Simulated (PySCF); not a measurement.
PySCF input (M06-2X/def2-TZVPD):

```python
from pyscf import gto, scf, dft

mol = gto.M(
    atom='''
    Ge   -0.01667653   -0.02374786   -0.02936325
    H     0.55173632   -0.94519677    1.07018852
    H    -1.12441123    0.88709926    0.54024778
    H     1.10632396    0.81802910   -0.67081224
    ''',
    basis='def2-tzvpd',
    charge=-1,
    spin=0,
    verbose=4,
)

mf = dft.RKS(mol, xc='m062x').density_fit(auxbasis='def2-universal-jkfit')
mf.grids.level = 4
mf.conv_tol = 1e-9
mf.max_cycle = 100
mf.max_memory = 1500
mf.kernel()
if not mf.converged:
    mf = mf.newton()
    mf.kernel(mf.make_rdm1())
mf.analyze()
```

Output:

```
PySCF version 2.14.0

[INPUT] verbose = 4
[INPUT] num. atoms = 4
[INPUT] num. electrons = 36
[INPUT] charge = -1
[INPUT] spin (= nelec alpha-beta = 2S) = 0
[INPUT] symmetry False subgroup None
[INPUT] Mole.unit = angstrom
[INPUT] Symbol           X                Y                Z      unit          X                Y                Z       unit  Magmom
[INPUT]  1 Ge    -0.016676530000  -0.023747860000  -0.029363250000 AA   -0.031514074408  -0.044876951445  -0.055488500627 Bohr   0.0
[INPUT]  2 H      0.551736320000  -0.945196770000   1.070188520000 AA    1.042630537775  -1.786163029124   2.022363204454 Bohr   0.0
[INPUT]  3 H     -1.124411230000   0.887099260000   0.540247780000 AA   -2.124829276085   1.676374646704   1.020920343604 Bohr   0.0
[INPUT]  4 H      1.106323960000   0.818029100000  -0.670812240000 AA    2.090649289444   1.545850960924  -1.267651414606 Bohr   0.0

nuclear repulsion = 33.5464827297126
number of shells = 33
number of NR pGTOs = 139
number of NR cGTOs = 81
basis = def2-tzvpd
ecp = {}

******** <class 'pyscf.df.df_jk.DFRKS'> ********
method = DFRKS
initial guess = minao
damping factor = 0
level_shift factor = 0
DIIS = <class 'pyscf.scf.diis.CDIIS'>
diis_start_cycle = 1
diis_space = 8
diis_damp = 0
SCF conv_tol = 1e-09
SCF conv_tol_grad = None
SCF max_cycles = 100
direct_scf = False
XC library pyscf.dft.libxc version 7.1.2
    S. Lehtola, C. Steigemann, M. J. T. Oliveira, and M. A. L. Marques,  SoftwareX 7, 1–5 (2018)
XC functionals = m062x
    Y. Zhao and D. G. Truhlar,  Theor. Chem. Acc. 120, 215 (2008)
    Y. Zhao and D. G. Truhlar,  Theor. Chem. Acc. 120, 215 (2008)
radial grids:
    Treutler-Ahlrichs [JCP 102, 346 (1995); DOI:10.1063/1.469408] (M4) radial grids

becke partition: Becke, JCP 88, 2547 (1988); DOI:10.1063/1.454033
pruning grids: <function nwchem_prune>
grids dens level: 4
symmetrized grids: False
atomic radii adjust function: <function treutler_atomic_radii_adjust>
small_rho_cutoff = 0
Set gradient conv threshold to 3.16228e-05
Initial guess from minao.
tot grids = 77312
******** <class 'pyscf.df.df.DF'> ********
auxbasis = def2-universal-jkfit
init E= -2077.92458454443
  HOMO = -0.157107346479327  LUMO = 0.0176753804791501  gap/eV = 4.75608
cycle= 1 E= -2078.74518617783  delta_E= -0.821  |g|= 0.337  |ddm|= 1.59
  HOMO = 0.0497124480261322  LUMO = 0.197701166111451  gap/eV = 4.02698
cycle= 2 E= -2078.7626359321  delta_E= -0.0174  |g|= 0.234  |ddm|= 1.78
  HOMO = 0.0234004003294501  LUMO = 0.193862821987541  gap/eV = 4.63852
cycle= 3 E= -2078.76678382291  delta_E= -0.00415  |g|= 0.0227  |ddm|= 0.204
  HOMO = 0.0131471627345929  LUMO = 0.192064013500935  gap/eV = 4.86858
cycle= 4 E= -2078.76690819017  delta_E= -0.000124  |g|= 0.0127  |ddm|= 0.0428
  HOMO = 0.0145471797168533  LUMO = 0.192334265814023  gap/eV = 4.83783
cycle= 5 E= -2078.76693990978  delta_E= -3.17e-05  |g|= 0.00133  |ddm|= 0.0403
  HOMO = 0.0145208680462954  LUMO = 0.192320819830854  gap/eV = 4.83818
cycle= 6 E= -2078.7669419712  delta_E= -2.06e-06  |g|= 0.000359  |ddm|= 0.0116
  HOMO = 0.0145095638237924  LUMO = 0.192302033577046  gap/eV = 4.83798
cycle= 7 E= -2078.76694221933  delta_E= -2.48e-07  |g|= 0.000155  |ddm|= 0.00445
  HOMO = 0.0145034003602156  LUMO = 0.192303914380392  gap/eV = 4.83820
cycle= 8 E= -2078.76694227459  delta_E= -5.53e-08  |g|= 3.65e-05  |ddm|= 0.00288
  HOMO = 0.0145008505821078  LUMO = 0.192304229838884  gap/eV = 4.83828
cycle= 9 E= -2078.76694227908  delta_E= -4.49e-09  |g|= 6.07e-06  |ddm|= 0.000971
  HOMO = 0.0145002257424975  LUMO = 0.192304360879707  gap/eV = 4.83830
cycle= 10 E= -2078.76694227911  delta_E= -3e-11  |g|= 1.07e-06  |ddm|= 5.45e-05
  HOMO = 0.0145003198708089  LUMO = 0.192304457701504  gap/eV = 4.83830
Extra cycle  E= -2078.76694227914  delta_E= -3.27e-11  |g|= 4.2e-07  |ddm|= 1.47e-05
converged SCF energy = -2078.76694227914
**** SCF Summaries ****
Total Energy =                       -2078.766942279144132
Nuclear Repulsion Energy =              33.546482729712636
One-electron Energy =                -2972.801781715015295
Two-electron Energy =                  860.488356706158470
Two-electron Coulomb Energy =          940.849844711553146
DFT Exchange-Correlation Energy =      -80.361488005394648
HOMO-LUMO gap [eV] =                     4.838297030464337
**** MO energy ****
MO #1   energy= -400.742970990666  occ= 2
MO #2   energy= -50.2550082472608  occ= 2
MO #3   energy= -44.7783791761981  occ= 2
MO #4   energy= -44.7783791368323  occ= 2
MO #5   energy= -44.7780481447498  occ= 2
MO #6   energy= -6.22311308443468  occ= 2
MO #7   energy= -4.38690874108139  occ= 2
MO #8   energy= -4.3869085406893   occ= 2
MO #9   energy= -4.38392053964367  occ= 2
MO #10  energy= -1.12525073015459  occ= 2
MO #11  energy= -1.12525066234205  occ= 2
MO #12  energy= -1.12073479713665  occ= 2
MO #13  energy= -1.12073461786138  occ= 2
MO #14  energy= -1.12003095142211  occ= 2
MO #15  energy= -0.359105927316631 occ= 2
MO #16  energy= -0.165461568413893 occ= 2
MO #17  energy= -0.165461097421912 occ= 2
MO #18  energy= 0.0145003198708089 occ= 2
MO #19  energy= 0.192304457701504  occ= 0
MO #20  energy= 0.243436928123805  occ= 0
MO #21  energy= 0.243437301073999  occ= 0
MO #22  energy= 0.260164077591928  occ= 0
MO #23  energy= 0.262233759998308  occ= 0
MO #24  energy= 0.262233914113963  occ= 0
MO #25  energy= 0.288095267649889  occ= 0
MO #26  energy= 0.288095299259322  occ= 0
MO #27  energy= 0.349082641562344  occ= 0
MO #28  energy= 0.380143439540662  occ= 0
MO #29  energy= 0.380143812908198  occ= 0
MO #30  energy= 0.383261391096061  occ= 0
MO #31  energy= 0.437415273098722  occ= 0
MO #32  energy= 0.443433378721973  occ= 0
MO #33  energy= 0.443433830448098  occ= 0
MO #34  energy= 0.462719794682155  occ= 0
MO #35  energy= 0.477095699652075  occ= 0
MO #36  energy= 0.477096266629453  occ= 0
MO #37  energy= 0.551768681310421  occ= 0
MO #38  energy= 0.593603118169314  occ= 0
MO #39  energy= 0.593604065599659  occ= 0
MO #40  energy= 0.626820768460499  occ= 0
MO #41  energy= 0.671248783386757  occ= 0
MO #42  energy= 0.6712489955469    occ= 0
MO #43  energy= 0.703882552426156  occ= 0
MO #44  energy= 0.703883302467884  occ= 0
MO #45  energy= 0.753724914701156  occ= 0
MO #46  energy= 0.877558294035482  occ= 0
MO #47  energy= 0.877561158536292  occ= 0
MO #48  energy= 0.957936085099722  occ= 0
MO #49  energy= 1.26994559121582   occ= 0
MO #50  energy= 1.26994948950613   occ= 0
MO #51  energy= 1.27006222695828   occ= 0
MO #52  energy= 1.29394713835914   occ= 0
MO #53  energy= 1.325114604272     occ= 0
MO #54  energy= 1.3251189885912    occ= 0
MO #55  energy= 1.3434893251647    occ= 0
MO #56  energy= 1.39460708746125   occ= 0
MO #57  energy= 1.39460992677815   occ= 0
MO #58  energy= 1.45470552082537   occ= 0
MO #59  energy= 1.45470881201591   occ= 0
MO #60  energy= 1.55593424098074   occ= 0
MO #61  energy= 2.00381591397306   occ= 0
MO #62  energy= 2.04930691977293   occ= 0
MO #63  energy= 2.04932182804349   occ= 0
MO #64  energy= 2.16121495600824   occ= 0
MO #65  energy= 2.1612340690773    occ= 0
MO #66  energy= 2.24141342086127   occ= 0
MO #67  energy= 2.62079710054871   occ= 0
MO #68  energy= 2.62081823522734   occ= 0
MO #69  energy= 2.63508309521296   occ= 0
MO #70  energy= 2.80055392618383   occ= 0
MO #71  energy= 2.98641180453399   occ= 0
MO #72  energy= 2.98643165312229   occ= 0
MO #73  energy= 3.08892878414961   occ= 0
MO #74  energy= 3.08893473347797   occ= 0
MO #75  energy= 3.10548865755404   occ= 0
MO #76  energy= 3.19556525203748   occ= 0
MO #77  energy= 3.1955682207312    occ= 0
MO #78  energy= 4.25470613662719   occ= 0
MO #79  energy= 4.68924187489782   occ= 0
MO #80  energy= 4.68924682987227   occ= 0
MO #81  energy= 5.94712675791411   occ= 0
 ** Mulliken pop on meta-lowdin orthogonal AOs  **
 ** Mulliken pop  **
pop of  0 Ge 1s           1.99998
pop of  0 Ge 2s           1.99964
pop of  0 Ge 3s           1.99866
pop of  0 Ge 4s           1.31426
pop of  0 Ge 5s           0.00545
pop of  0 Ge 6s           0.00139
pop of  0 Ge 7s           0.00040
pop of  0 Ge 2px          1.99996
pop of  0 Ge 2py          1.99996
pop of  0 Ge 2pz          1.99996
pop of  0 Ge 3px          1.99985
pop of  0 Ge 3py          1.99986
pop of  0 Ge 3pz          1.99986
pop of  0 Ge 4px          0.93262
pop of  0 Ge 4py          1.07399
pop of  0 Ge 4pz          1.22149
pop of  0 Ge 5px          0.00562
pop of  0 Ge 5py          0.00993
pop of  0 Ge 5pz          0.01442
pop of  0 Ge 6px          0.00041
pop of  0 Ge 6py          0.00073
pop of  0 Ge 6pz          0.00106
pop of  0 Ge 3dxy         1.99964
pop of  0 Ge 3dyz         1.99970
pop of  0 Ge 3dz^2        1.99984
pop of  0 Ge 3dxz         1.99973
pop of  0 Ge 3dx2-y2      1.99984
pop of  0 Ge 4dxy         0.00318
pop of  0 Ge 4dyz         0.00205
pop of  0 Ge 4dz^2        0.00088
pop of  0 Ge 4dxz         0.00181
pop of  0 Ge 4dx2-y2      0.00011
pop of  0 Ge 5dxy         0.00121
pop of  0 Ge 5dyz         0.00075
pop of  0 Ge 5dz^2        0.00053
pop of  0 Ge 5dxz         0.00071
pop of  0 Ge 5dx2-y2      0.00010
pop of  0 Ge 6dxy         0.00005
pop of  0 Ge 6dyz         0.00012
pop of  0 Ge 6dz^2        0.00003
pop of  0 Ge 6dxz         0.00007
pop of  0 Ge 6dx2-y2      0.00003
pop of  0 Ge 7dxy         0.00032
pop of  0 Ge 7dyz         0.00056
pop of  0 Ge 7dz^2        0.00012
pop of  0 Ge 7dxz         0.00032
pop of  0 Ge 7dx2-y2      0.00003
pop of  0 Ge 4f-3         0.00012
pop of  0 Ge 4f-2         0.00061
pop of  0 Ge 4f-1         0.00029
pop of  0 Ge 4f+0         0.00004
pop of  0 Ge 4f+1         0.00017
pop of  0 Ge 4f+2         0.00008
pop of  0 Ge 4f+3         0.00008
pop of  1 H 1s            1.12220
pop of  1 H 2s            0.00042
pop of  1 H 3s            0.00039
pop of  1 H 2px           0.00123
pop of  1 H 2py           0.00063
pop of  1 H 2pz           0.00389
pop of  1 H 3px           0.00158
pop of  1 H 3py           0.00061
pop of  1 H 3pz           0.00485
pop of  2 H 1s            1.12220
pop of  2 H 2s            0.00042
pop of  2 H 3s            0.00039
pop of  2 H 2px           0.00039
pop of  2 H 2py           0.00261
pop of  2 H 2pz           0.00274
pop of  2 H 3px           0.00059
pop of  2 H 3py           0.00330
pop of  2 H 3pz           0.00315
pop of  3 H 1s            1.12220
pop of  3 H 2s            0.00042
pop of  3 H 3s            0.00039
pop of  3 H 2px           0.00211
pop of  3 H 2py           0.00248
pop of  3 H 2pz           0.00116
pop of  3 H 3px           0.00293
pop of  3 H 3py           0.00310
pop of  3 H 3pz           0.00101
 ** Mulliken atomic charges  **
charge of    0Ge =     -0.59261
charge of    1H =     -0.13580
charge of    2H =     -0.13580
charge of    3H =     -0.13579

WARN: System has nonzero charge -1; the dipole moment is origin-dependent.
Location of origin: [0. 0. 0.]

Dipole moment(X, Y, Z, Debye):  0.28600,  0.40728,  0.50356
```
